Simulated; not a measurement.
The numbers below are computed, except where a source is named.
The tin ion Sn3+, 47 electrons, occupied as [Kr] 4d10 5s0.75 6s0.25 (fractional occupations, a model configuration). Level of theory: scalar-relativistic Kohn-Sham, PBEsol, spin-polarised, spherical densities, finite nucleus; open shells are filled with parallel spins first (spin-orbit coupling, left out, can overturn this in heavy ions); Fermi nuclear charge, rms radius 4.6519 fm (a radial shooting solver on a logarithmic mesh with Libxc functionals).

Unscreened Slater integrals over Kohn-Sham orbitals (eV). They are taken over the spin-up orbitals.

F0(6s,6s): 5.4949
F0(6s,5s): 6.7512
G0(6s,5s): 0.43189
F0(6s,4d): 7.2719
G2(6s,4d): 0.36494
F0(6s,4p): 7.3681
G1(6s,4p): 0.23282
F0(5s,5s): 11.668
F0(5s,4d): 14.110
G2(5s,4d): 2.0833
F0(5s,4p): 14.506
G1(5s,4p): 1.0508
F0(4d,4d): 22.755
F2(4d,4d): 11.428
F4(4d,4d): 7.5229
F0(4d,4p): 24.859
F2(4d,4p): 12.465
G1(4d,4p): 15.814
G3(4d,4p): 9.7236
F0(4p,4p): 27.650
F2(4p,4p): 14.492

The calculation behind this took 0.28 s of wall time on one thread of Arm Neoverse N1. The host was shared, so the time is rough.
